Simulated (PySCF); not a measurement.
**Vertical ionisation of several complexes**

Computed with PySCF 2.14.0, PBE0, def2-SVP on the ligands and scalar-relativistic core potentials on the metal (def2; Stuttgart 1997 for actinides; CRENBL for Ra), no spin-orbit coupling, vacuum. One electron is taken off at the relaxed geometry; the lower of the one or two spin states computed is given. Charges are Mulliken's.

The compounds:

```json
{"compound": "[Tl(CN)4]−", "state": "singlet", "point group": "Td", "M–first ligand (Å)": "2.196"}
{"compound": "[TlF4]−", "state": "singlet", "point group": "Td", "M–first ligand (Å)": "2.072"}
{"compound": "[Yb(NC)3(NH3)]−", "state": "singlet", "point group": "C3, nearly C3v", "M–first ligand (Å)": "2.335"}
{"compound": "[WO2F2]−", "state": "doublet", "point group": "C2v", "M–first ligand (Å)": "1.734"}
{"compound": "[La(OH)4]−", "state": "singlet", "point group": "S4, nearly Td", "M–first ligand (Å)": "2.256"}
```

Task: Order them by vertical ionisation energy, lowest first.
A. [Tl(CN)4]−
B. [Yb(NC)3(NH3)]−
C. [WO2F2]−
D. [La(OH)4]−
E. [TlF4]−

Result: C (2.59 eV), B (3.95 eV), D (4.19 eV), E (6.95 eV), A (7.62 eV).

Task: What are the other results?

Result: 
```csv
compound,ionisation energy (eV),−ε(HOMO) (eV),state after,change of charge on M (e),spin on M after (e)
[Tl(CN)4]−,7.62,5.90,doublet,0.11,0.01
[TlF4]−,6.95,4.64,doublet,0.22,-0.09
[Yb(NC)3(NH3)]−,3.95,1.16,doublet,0.52,0.95
[WO2F2]−,2.59,0.30,singlet,0.49,0.00
[La(OH)4]−,4.19,2.38,doublet,0.28,-0.13
```

One start shape was tried for each compound. Distances are means of the shortest metal–ligand contacts. Open shells may have lower solutions than those found. Unstable modes were found for [Yb(NC)3(NH3)]−. Ligands: NC cyanide bound by N.

Time and hardware: 15 timed runs behind this (inputs of 5 to 11 atoms) took 0.9 s to 3.1 min of wall time each (median 22 s), on 2 to 4 threads of various AMD EPYC, Arm Neoverse and Intel Xeon processors. The hosts were shared with other jobs, which can slow a run.
